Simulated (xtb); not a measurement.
AlBr$_{3}$ (SMILES [Br][Al]([Br])[Br]), singlet, at a GFN2-xTB geometry (such geometries of metal compounds can be far from the true shape).

The xtb input:
```
$ xtb mol.xyz --gfn 1 --etemp 1000 --json

# file mol.xyz
4

Al    -0.00000000    -0.00000000     0.00000000
Br    -1.79907489    -1.33890033    -0.10448629
Br    -0.01545118     1.98485471    -1.04897808
Br     1.81452607    -0.64595437     1.15346437
```

Q: What does this run give for the HOMO-LUMO gap, total energy (a free energy at this electronic temperature), dipole moment, partial charges in atom order?

A: 
```json
{
  "HOMO-LUMO gap": "4.50 eV",
  "total energy (a free energy at this electronic temperature)": "-357.5385 eV",
  "dipole_moment": "0.00 D",
  "partial_charges_in_atom_order": "Al1 0.23, Br2 -0.08, Br3 -0.08, Br4 -0.08"
}
```
